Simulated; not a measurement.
Reactions of `[SiH3][O][Al]([Cl])[Cl]`.

Calculated with an electronic-structure code (gas phase, PBE0-D4/def2-TZVP geometries, no zero-point term in ΔE). CBS: MP2 limit from def2 TZ/QZ plus the TZ coupled-cluster correction, frozen cores. This one scheme is used for every species, atoms too. No spin–orbit coupling; open shells (•) take unrestricted orbitals. Spin–orbit coupling would lower the free atoms: a little for Al, Cl, O, Si. def2 core potentials past Kr. Bonds to Br, Ge, In, Se are less sure, by a few kJ/mol each and by 10 to 20 or more in all where they break to atoms, as the def2 sets lack core-valence functions. Scalar relativity is left out up to krypton. Each species was taken in one conformer, which may not be the lowest.

| reaction | CCSD(T)/CBS(def2) (kJ/mol) |
| --- | --- |
| `[SiH3][O][Al]([Cl])[Cl]` → Al• + 2 Cl• + 3 H• + O• + Si• | 2799 |
| `[SiH3][O][Al]([Cl])[Cl]` + `[CH3][InH][C]#N` → `N#[C][Al]([Cl])[Cl]` + `[CH3][InH][O][SiH3]` | 84 |
| `[SiH3][O][Al]([Cl])[Cl]` + `C[Si](O)(F)F` → `O[Si](F)(F)[SiH3]` + `C[O][Al]([Cl])[Cl]` | ? |
| `[SiH3][O][Al]([Cl])[Cl]` + CH₄ → `[CH3][Al]([Cl])[O][SiH3]` + HCl | ? |
| `[SiH3][O][Al]([Cl])[Cl]` + `C[SeH]` → `C[Se][Al]([Cl])[Cl]` + `O[SiH3]` | ? |
| `[SiH3][O][Al]([Cl])[Cl]` + `CNCS` → `CNCS[SiH3]` + `[OH][Al]([Cl])[Cl]` | 41 |
| `[SiH3][O][Al]([Cl])[Cl]` + `[OH][Ge][Br]` → `[SiH3][O][Al]([Cl])[Br]` + `[OH][Ge][Cl]` | 7 |
| `[SiH3][O][Al]([Cl])[Cl]` + HBr → `[SiH3][O][Al]([Cl])[Br]` + HCl | -1 |
| `[SiH3][O][Al]([Cl])[Cl]` + `BO` → `B[O][Al]([Cl])[Cl]` + `O[SiH3]` | 30 |
| `[SiH3][O][Al]([Cl])[Cl]` + `CCNC` → `CC[N](C)[Al]([Cl])[Cl]` + `O[SiH3]` | 64 |

Problem. Fill in the missing values. (Estimate.)

Solution. Computed: `[SiH3][O][Al]([Cl])[Cl]` + `C[Si](O)(F)F` → `O[Si](F)(F)[SiH3]` + `C[O][Al]([Cl])[Cl]`: +235.5 kJ/mol; `[SiH3][O][Al]([Cl])[Cl]` + CH₄ → `[CH3][Al]([Cl])[O][SiH3]` + HCl: +154.4 kJ/mol; `[SiH3][O][Al]([Cl])[Cl]` + `C[SeH]` → `C[Se][Al]([Cl])[Cl]` + `O[SiH3]`: +38.2 kJ/mol.

Largest T1 diagnostic: 0.018, for Al•.

Wall times of runs on species here (2 to 15 atoms): PBE0-D4/def2-TZVP relaxation (24 runs), 0.65 s to 2.9 min each on 2 to 4 threads, plus one NVIDIA H100 GPU for 4 of the runs; PBE0-D4/def2-TZVP vibrational analysis (22 runs), 1.5 s to 3.7 min each on 2 to 4 threads, plus one NVIDIA H100 GPU for 3 of the runs. They ran on various AMD EPYC, Arm Neoverse and Intel Xeon processors (where recorded). Some hosts and some GPUs were shared, and the program was a development build.
